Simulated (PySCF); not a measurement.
H5AlGeO2 (SMILES [OH][Al]([OH])[GeH3]), singlet, geometry from GFN2-xTB (such geometries of metal compounds can be far from the true shape); CASSCF(6,7)/STO-3G in PySCF.

This input is right and runs as meant.

PySCF was given this input:
```python
from pyscf import gto, scf, mcscf
import numpy

mol = gto.Mole()
mol.atom = '''
    Al   -0.99672151    0.16233974    0.43730740
    Ge    1.17852362   -0.18790734   -0.52221521
    H     1.50984562   -1.60057098   -0.92944863
    H     1.48876674    0.57936140   -1.77988670
    H     2.35660471    0.15540668    0.35240320
    O    -1.25466409   -0.64014137    1.85115305
    H    -1.44309914   -1.08437078    2.66544262
    O    -2.00337986    1.15627435   -0.40324004
    H    -2.60314257    1.72372798   -0.86592429
'''
mol.basis = 'sto-3g'
mol.verbose = 4
mol.build()

mf = scf.RHF(mol)
mf.kernel()
mc = mcscf.CASSCF(mf, 7, 6)
mc.fix_spin_(ss=0.0)
mc.kernel()
occ = numpy.linalg.eigvalsh(mc.fcisolver.make_rdm1(mc.ci, mc.ncas, mc.nelecas))[::-1]
ss = mc.fcisolver.spin_square(mc.ci, mc.ncas, mc.nelecas)[0]
print('natural occupations', occ.round(4), ' <S^2>', round(ss, 4))
```

It converges to -2441.44511 Eh.

Edit:
```diff
 mf.kernel()
-mc = mcscf.CASSCF(mf, 7, 6)
+mc = mcscf.CASSCF(mf, 7, 7)
 mc.fix_spin_(ss=0.0)
```

Question: What does the program do after this edit?

Answer: The active electrons leave an odd number for the core. The run stops with an error: `AssertionError`.

Edit:
```diff
 mf.kernel()
-mc = mcscf.CASSCF(mf, 7, 6)
+mc = mcscf.CASSCF(mf, 6, 7)
 mc.fix_spin_(ss=0.0)
```

Question: What happens when this is run?

Answer: The numbers of orbitals and electrons are swapped; PySCF takes orbitals first. The run stops with an error: `AssertionError`.

Edit:
```diff
 mc.fix_spin_(ss=0.0)
+mc.max_cycle_macro = 1
 mc.kernel()
```

Question: What happens when this is run?

Answer: max_cycle_macro is too small. The run doesn't converge: `1-step CASSCF not converged,   1 macro ( 21 JK   4 micro) steps`.
